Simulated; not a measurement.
The mendelevium ion Md13+, 88 electrons, occupied as [Hg] 5f6 6p2.

All-electron calculation, scalar-relativistic Kohn-Sham, exchange-only LDA, spin-polarised, spherical densities, point nucleus; open shells are filled with parallel spins first (spin-orbit coupling, left out, can overturn this in heavy ions). Program: a radial shooting solver on a logarithmic mesh with Libxc functionals.

Energy parts (eV):
total: -968109.92
kinetic: 1197430.12
electron-nucleus: -2484466.97
Hartree: 333201.72
exchange: -14274.79

Orbitals (lengths in bohr, moments of r in powers of bohr):
orbital  occ.  eigenvalue (eV)      <r^2>      <r>
1s up       1        -146832.0  0.0001978  0.01177
1s down     1        -146831.8  0.0001978  0.01177
2s up       1        -28688.24   0.002920  0.04941
2s down     1        -28688.05   0.002920  0.04941
2p up       3        -22937.36   0.002776  0.04752
2p down     3        -22937.14   0.002776  0.04752
3s up       1        -7634.472    0.01878   0.1279
3s down     1        -7633.065    0.01878   0.1279
3p up       3        -6073.998    0.02107   0.1347
3p down     3        -6072.509    0.02107   0.1346
3d up       5        -4925.454    0.01771   0.1231
3d down     5        -4924.216    0.01770   0.1231
4s up       1        -2224.347    0.08495   0.2744
4s down     1        -2223.223    0.08495   0.2744
4p up       3        -1717.088     0.1024   0.3003
4p down     3        -1716.005     0.1023   0.3003
4d up       5        -1279.718     0.1105   0.3101
4d down     5        -1278.520     0.1104   0.3100
4f up       7        -840.5760     0.1037   0.2990
4f down     7        -839.0081     0.1035   0.2988
5s up       1        -699.7745     0.3404   0.5520
5s down     1        -695.2648     0.3388   0.5507
5p up       3        -534.3618     0.4370   0.6245
5p down     3        -528.9246     0.4344   0.6226
5d up       5        -380.2962     0.5636   0.7065
5d down     5        -374.1195     0.5593   0.7037
5f up       6        -233.3023     0.8324   0.8523
5f down     0        -226.3878     0.8267   0.8488
6s up       1        -276.8586      1.301    1.084
6s down     1        -269.4504      1.305    1.085
6p up       2        -224.6365      1.712    1.243
6p down     0        -217.5916      1.733    1.250
6d up       0        -172.6158      2.349    1.454
6d down     0        -166.5267      2.414    1.474
7s up       0        -147.6640      3.897    1.877
7s down     0        -143.7118      4.022    1.908

The highest occupied level is 6p up at -224.64 eV. The configuration is held as typed, so some empty levels lie below it. Spin moment in Bohr magnetons: 8. The density falls to 0.001 e/bohr^3 at r = 2.36 bohr.

Cost: the run behind this needed 0.34 s of wall time on one thread (processor not recorded).
